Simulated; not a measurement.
A made-up structure of CH4BNS, closed shell:

```xyz
8
angstrom
B -1.2243 0.3169 0.3203
N 0.1783 0.1790 0.3852
C 0.9617 -0.4123 -0.5656
S 2.5692 -0.5713 -0.4909
H 1.5063 -1.1605 -1.0824
H -1.7832 0.8551 1.2242
H 0.7067 0.5259 1.1769
H 0.3804 -0.7809 -1.4114
```

It is relaxed with PBE-D4/def2-SVP and then PBE0-D4/def2-TZVP. Atoms count as bonded within 1.22 times the sum of their covalent radii (H–H: 0.88 Å). The end point is not checked to be a true minimum.

Does its bonding change? (Judge from chemistry; the calculation decides.)

The calculation gives: Yes. Formed: none; broken: N2–C3, S4–H5.

Where it ends: The first stage lowers the energy by 5.69 eV in 51 steps. It ends as a complex of BNH₂ ([BH][NH]) + CH₂S ([CH2][S]):
```csv
atom,x (Å),y (Å),z (Å)
B1,-1.3435,0.5327,1.4523
N2,-0.1481,0.4319,1.1659
C3,1.5258,-0.7844,-1.5007
S4,2.7215,-0.2954,-0.5550
H5,0.4818,-0.6778,-1.2042
H6,-2.4815,0.6247,1.7169
H7,0.8275,0.3607,0.9538
H8,1.7117,-1.2404,-2.4727
```

Labels in which every atom is bracketed show which atoms are joined, not bond orders.

For scale, one of the runs: PBE0-D4/def2-TZVP relaxation, 154 basis functions, launched by `dft run in.yaml --threads 2 --pin off --events-out ev --progress --plain --max-ram 4352MiB`. The run took about 23 s on 2 CPU threads of an Arm Neoverse V1 (shared host).
